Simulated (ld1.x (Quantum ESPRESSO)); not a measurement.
What the settings do to the TM potential of At

Base potential:

At (Z = 85), norm-conserving Troullier–Martins (Kleinman–Bylander form), made with ld1.x (Quantum ESPRESSO) 7.5 (PBE, scalar-relativistic). Core [Xe] 4f14 5d10, reference 6s2 6p5. Waves: 6p (bound): rc 2.30 bohr; 6s (bound): rc 1.65 bohr. Local part: the s channel. Core correction: none.

All-electron outer shells of the reference configuration (PBE, scalar-relativistic, ld1.x):

```
shell  level (eV)  outermost node (bohr)  outermost maximum (bohr)
   5p     -116.83                   0.46                      0.82
   5d      -39.62                   0.49                      0.97
   6s      -19.37                   0.93                      1.70
   6p       -6.67                   1.07                      2.19
```

Cutoffs, loose and tight: the cutoffs (Ry, on a coarse ladder) from which the occupation-weighted sum of valence levels, in a spherical-Bessel basis at the reference potential, stays within 10 and 1 mRy of its value at 400 Ry. They do not see the model core or the augmentation charge, which bear on the density cutoff. Test errors are all-electron minus pseudo excitation energies from the reference, over the configurations 6s2 6p4; 6s2 6p3; 6s2 6p2; 6s2 6p1; 6s1 6p5; 6s2 6p4.5; 6s2 6p5.3. A dash means not determined; rows that change the core or the reference have their own tests.

A true bound ghost makes a file unfit for plane-wave use even where its test errors are small: the radial tests pick states by their node count and pass the ghost by.

| change | outcome | cutoff, loose | cutoff, tight | bound ghosts | largest test error (meV) |
| --- | --- | --- | --- | --- | --- |
| base | generated | 35 Ry | 60 Ry | none | -94 |
| all radii scaled by about 1.31 (s 2.16, p 3.00 bohr) | generated | 25 Ry | 45 Ry | none | -219 |
| wave 6s (bound): rc 1.65 bohr becomes 6s (bound): rc 1.78 bohr | generated | 30 Ry | 55 Ry | none | -99 |
| wave 6p (bound): rc 2.30 bohr becomes 6p (bound): rc 3.02 bohr | generated | 30 Ry | 60 Ry | none | -242 |
| core correction a·sin(br)/r model core inside 0.78 bohr | generated | 35 Ry | 60 Ry | none | -294 |
| fully relativistic | generated | 35 Ry | 60 Ry | none | -45 |
| reference 6s2 6p3 | generated | 35 Ry | 60 Ry | d | +30 |
| wave 6p (bound): rc 2.30 bohr becomes 6p (bound): rc 2.98 bohr | generated | 30 Ry | 60 Ry | none | -216 |
| all radii scaled by about 0.75 (s 1.24, p 1.74 bohr) | generated | 160 Ry | 300 Ry | p, s (extra level of the local part) | +150 |
| reference 6s1.75 6p5.25 | generated | 30 Ry | 60 Ry | none | -94 |

(1) What comes out with this change to the base: functional LDA (PZ)?

Answers

(1) outcome: generated; cutoff, loose: 35 Ry; cutoff, tight: 60 Ry; bound ghosts: none; largest test error (meV): +144.

Timing: 11 timed runs behind this needed 1.6 to 2.3 s of wall time each (median 1.9 s), on one thread (processor not recorded).
